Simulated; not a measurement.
The input:
Input:
```yaml
crystal:
  periodic: [false, false, false]
  atoms:
    - {symbol: Sb, position_ang: [-0.05291214, -0.02283890, 0.00848818]}
    - {symbol: H, position_ang: [-0.40724227, -1.89084948, 0.08523527]}
    - {symbol: H, position_ang: [0.33681690, 1.88729539, -0.12043470]}
    - {symbol: H, position_ang: [1.63873312, -0.30965496, -0.15633007]}
basis:
  gaussian:
    orbitals: def2-SVP
hamiltonian:
  xc: hf
magnetization: {spin_polarized: true, initial_magnetization: 2}
relax: {}
```

**Question.** This run treats stibine, SbH₃, as a triplet, which is an excited state (the ground state is a singlet). What does it give for the total energy at the end of the optimisation, Mulliken (on the basis functions themselves) charges in atom order?

**Answer.** 
```
Quantity                                                                                             Value
------------------------------------------------------------------  --------------------------------------
total energy at the end of the optimisation                                                   -240.8859 Eh
Mulliken (on the basis functions themselves) charges in atom order  Sb1 0.33, H2 -0.12, H3 -0.12, H4 -0.09
```
